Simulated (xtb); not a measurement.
xtb input (GFN2-xTB):

```bash
xtb mol.xyz --gfn 2 --ohess tight --chrg -1 --uhf 0
```
mol.xyz:
```
5

C      0.81955885    -0.46207620     0.02795463
C     -0.48956580    -0.20785640     0.00230131
F     -1.34490713    -1.17294691     0.16965894
F     -0.94663457     1.07439938     0.00030045
Cl     2.02669238     0.78224069    -0.16089082
```

Output:

```
-----------------------------------------------------------
     |                   =====================                   |
     |                           x T B                           |
     |                   =====================                   |
     |                         S. Grimme                         |
     |          Mulliken Center for Theoretical Chemistry        |
     |                    University of Bonn                     |
      -----------------------------------------------------------

   xtb is free software: you can redistribute it and/or modify it under
   the terms of the GNU Lesser General Public License as published by
   the Free Software Foundation, either version 3 of the License, or
   (at your option) any later version.

   xtb is distributed in the hope that it will be useful,
   but WITHOUT ANY WARRANTY; without even the implied warranty of
   MERCHANTABILITY or FITNESS FOR A PARTICULAR PURPOSE.  See the
   GNU Lesser General Public License for more details.

   Cite this work as:
   * C. Bannwarth, E. Caldeweyher, S. Ehlert, A. Hansen, P. Pracht,
     J. Seibert, S. Spicher, S. Grimme, WIREs Comput. Mol. Sci., 2020, 11,
     e01493. DOI: 10.1002/wcms.1493

   for GFN2-xTB:
   * C. Bannwarth, S. Ehlert and S. Grimme., J. Chem. Theory Comput., 2019,
     15, 1652-1671. DOI: 10.1021/acs.jctc.8b01176
   for GFN1-xTB:
   * S. Grimme, C. Bannwarth, P. Shushkov, J. Chem. Theory Comput., 2017,
     13, 1989-2009. DOI: 10.1021/acs.jctc.7b00118
   for GFN0-xTB:
   * P. Pracht, E. Caldeweyher, S. Ehlert, S. Grimme, ChemRxiv, 2019, preprint.
     DOI: 10.26434/chemrxiv.8326202.v1
   for GFN-FF:
   * S. Spicher and S. Grimme, Angew. Chem. Int. Ed., 2020, 59, 15665-15673.
     DOI: 10.1002/anie.202004239

   for ALPB and GBSA implicit solvation:
   * S. Ehlert, M. Stahn, S. Spicher, S. Grimme, J. Chem. Theory Comput.,
     2021, 17, 4250-4261. DOI: 10.1021/acs.jctc.1c00471

   for ddCOSMO and CPCM-X implicit solvation:
   * M. Stahn, S. Ehlert, S. Grimme, J. Phys. Chem. A,
     2023, XX, XXXX-XXXX. DOI: 10.1021/acs.jpca.3c04382

   for DFT-D4:
   * E. Caldeweyher, C. Bannwarth and S. Grimme, J. Chem. Phys., 2017,
     147, 034112. DOI: 10.1063/1.4993215
   * E. Caldeweyher, S. Ehlert, A. Hansen, H. Neugebauer, S. Spicher,
     C. Bannwarth and S. Grimme, J. Chem. Phys., 2019, 150, 154122.
     DOI: 10.1063/1.5090222
   * E. Caldeweyher, J.-M. Mewes, S. Ehlert and S. Grimme, Phys. Chem. Chem. Phys.
     2020, 22, 8499-8512. DOI: 10.1039/D0CP00502A

   for sTDA-xTB:
   * S. Grimme and C. Bannwarth, J. Chem. Phys., 2016, 145, 054103.
     DOI: 10.1063/1.4959605

   in the mass-spec context:
   * V. Asgeirsson, C. Bauer and S. Grimme, Chem. Sci., 2017, 8, 4879.
[...]
                xx          xy          yy          xz          yz          zz
 q only:       -7.431      -3.051       0.937       0.943       0.556       6.494
  q+dip:       -8.386      -3.431      -0.540       1.140       0.869       8.926
   full:       -8.940      -2.382      -0.129       1.101       0.794       9.069

           -------------------------------------------------
          |                Geometry Summary                 |
           -------------------------------------------------

      molecular mass/u    :       97.4712157
   center of mass at/Å    :        0.3171959       0.1918699      -0.0217288
  moments of inertia/u·Å² :        0.4921163E+02   0.2227727E+03   0.2719843E+03
rotational constants/cm⁻¹ :        0.3425538E+00   0.7567189E-01   0.6198016E-01

 * 1 selected distances

     #   Z          #   Z                                           value/Å
     1   6 C        2   6 C                                       1.3076058 (max)

 * 1 distinct bonds (by element types)

   Z      Z             #   av. dist./Å        max./Å        min./Å
   6 C    6 C           1     1.3076058     1.3076058     1.3076058

           -------------------------------------------------
          |               Frequency Printout                |
           -------------------------------------------------
 projected vibrational frequencies (cm⁻¹)
eigval :       -0.00    -0.00    -0.00    -0.00     0.00     0.00
eigval :      149.96   242.86   378.49   468.20   486.11   700.94
eigval :      722.64   956.25  1626.52
 reduced masses (amu)
   1: 22.44   2: 30.02   3: 17.30   4: 19.23   5: 18.63   6: 32.60   7: 23.25   8: 16.70
   9: 24.12  10: 18.58  11: 12.61  12: 14.64  13: 15.77  14: 14.42  15: 12.10
 IR intensities (km·mol⁻¹)
   1:  8.71   2:  6.59   3:  6.59   4:  1.50   5:  2.69   6:  5.16   7:  5.88   8:  0.01
   9:  0.69  10:  4.49  11: 19.67  12:100.85  13:134.22  14:210.43  15:178.09
 Raman intensities (Ä⁴*amu⁻¹)
   1:  0.00   2:  0.00   3:  0.00   4:  0.00   5:  0.00   6:  0.00   7:  0.00   8:  0.00
   9:  0.00  10:  0.00  11:  0.00  12:  0.00  13:  0.00  14:  0.00  15:  0.00
 output can be read by thermo (or use thermo option).
 writing <g98.out> molden fake output.
 recommended (thermochemical) frequency scaling factor: 1.0
           -------------------------------------------------
Molecule has the following symmetry elements: (sigma)
It seems to be the Cs point group
Note: The following floating-point exceptions are signalling: IEEE_UNDERFLOW_FLAG IEEE_DENORMAL
normal termination of xtb
          |             Thermodynamic Functions             |
           -------------------------------------------------

cs  symmetry found (for desy threshold:  0.10E+00) used in thermo

          ...................................................
          :                      SETUP                      :
          :.................................................:
          :  # frequencies                           9      :
          :  # imaginary freq.                       0      :
          :  linear?                             false      :
          :  only rotor calc.                    false      :
          :  symmetry                               cs      :
          :  rotational number                       1      :
          :  scaling factor                  1.0000000      :
          :  rotor cutoff                   50.0000000 cm⁻¹ :
          :  imag. cutoff                  -20.0000000 cm⁻¹ :
          :.................................................:

    mode    ω/cm⁻¹     T·S(HO)/kcal·mol⁻¹    T·S(FR)/kcal·mol⁻¹   T·S(vib)
   ------------------------------------------------------------------------
       1    149.96    -0.79686 ( 98.78%)    -0.73098 (  1.22%)    -0.79606
       2    242.86    -0.53126 ( 99.82%)    -0.58824 (  0.18%)    -0.53136
   ------------------------------------------------------------------------

   temp. (K)  partition function   enthalpy   heat capacity  entropy
                                   cal/mol     cal/K/mol   cal/K/mol   J/K/mol
 298.15  VIB   4.47                 1391.104      9.872      7.638
         ROT  0.132E+06              888.752      2.981     26.410
         INT  0.589E+06             2279.856     12.852     34.048
         TR   0.931E+27             1481.254      4.968     39.624
         TOT                        3761.1100    17.8206    73.6721   308.2442

       T/K    H(0)-H(T)+PV         H(T)/Eh          T*S/Eh         G(T)/Eh
   ------------------------------------------------------------------------
    298.15    0.599371E-02    0.190521E-01    0.350040E-01   -0.159519E-01
   ------------------------------------------------------------------------

         :::::::::::::::::::::::::::::::::::::::::::::::::::::
         ::                  THERMODYNAMIC                  ::
         :::::::::::::::::::::::::::::::::::::::::::::::::::::
         :: total free energy         -18.467256588037 Eh   ::
         ::.................................................::
         :: total energy              -18.451304706724 Eh   ::
         :: zero point energy           0.013058418878 Eh   ::
         :: G(RRHO) w/o ZPVE           -0.029010300191 Eh   ::
         :: G(RRHO) contrib.           -0.015951881313 Eh   ::
         :::::::::::::::::::::::::::::::::::::::::::::::::::::

optimized geometry written to: xtbopt.xyz

           -------------------------------------------------
          | TOTAL ENERGY              -18.451304706724 Eh   |
          | TOTAL ENTHALPY            -18.432252577539 Eh   |
          | TOTAL FREE ENERGY         -18.467256588037 Eh   |
          | GRADIENT NORM               0.000166479927 Eh/α |
          | HOMO-LUMO GAP               4.792527219503 eV   |
           -------------------------------------------------

------------------------------------------------------------------------
------------------------------------------------------------------------
 total:
 SCF:
 ANC optimizer:
 analytical hessian:
```
